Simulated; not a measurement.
Computed with an electronic-structure code on PBE0-D4/def2-TZVP structures; ΔE is electronic, products minus reactants. CCSD(T)/CBS is the MP2 limit (def2-TZVPP, def2-QZVPP) plus CCSD(T) − MP2 in def2-TZVPP, frozen cores. DFT in def2-TZVPP. B3LYP here is the variant with VWN-RPA as its local correlation; programs differ in this. def2 core potentials past Kr. For Sn outer-core shells are correlated without core-valence functions, which leaves a few kJ/mol of doubt a bond. One conformer a species, not always the lowest.

Consider the redistribution: `CC[Si](N)(N)Cl` + `[SiH3][NH][SnH3]` → `N[Si](N)([SiH3])Cl` + `CC[NH][SnH3]`.

```csv
level,ΔE (kcal/mol),difference from CCSD(T)/CBS
PBE-D4,26.9,-6.2
r2SCAN-D4,31.5,-1.6
PBE0-D4,29.6,-3.5
B3LYP-D4,31.5,-1.6
ωB97X-V,32.1,-1.0
ωB97M-V,34.4,1.3
B2PLYP,32.7,-0.4
PBE,26.3,-6.8
r2SCAN,31.3,-1.8
PBE0,29.1,-4.0
B3LYP,30.7,-2.4
HF/def2-TZVPP,35.7,2.6
MP2/def2-TZVPP,35.4,2.3
SCS-MP2/def2-TZVPP,34.8,1.7
CCSD/def2-TZVPP,33.5,0.4
CCSD(T)/def2-TZVPP,32.9,-0.2
HF/def2-QZVPP,36.0,2.9
MP2/def2-QZVPP,35.7,2.6
SCS-MP2/def2-QZVPP,35.1,2.0
HF/CBS(def2),36.0,2.9
MP2/CBS(def2),35.7,2.6
CCSD/CBS(def2),33.7,0.6
CCSD(T)/CBS,33.1,0
```

Largest T1 diagnostic among the species: 0.012.

From PBE to PBE0 (25 % exact exchange), in def2-TZVPP and without D4, ΔE moves by +2.8 kcal/mol. The D4 term adds +0.9 kcal/mol with B3LYP and +0.5 kcal/mol with PBE0; it sums over pairs of atoms, weighted by their polarisabilities, and B3LYP, whose exchange is more repulsive, gets the larger term.

CCSD(T)/CBS has its own doubt, a few kJ/mol and more with outer-core shells, so smaller differences from it don't rank the levels.

Wall times of runs on species here (10 to 15 atoms): PBE-D4/def2-TZVPP single point (4 runs), 3.2 to 5.5 s each on 2 to 4 threads, plus one NVIDIA H100 GPU for one of the runs; CCSD(T)/def2-TZVPP single point (4 runs), 10 s to 5.7 min each on 2 to 4 threads, plus one NVIDIA H100 GPU for one of the runs. They ran on various AMD EPYC and Arm Neoverse processors. The hosts and some GPUs were shared, and the program was a development build.
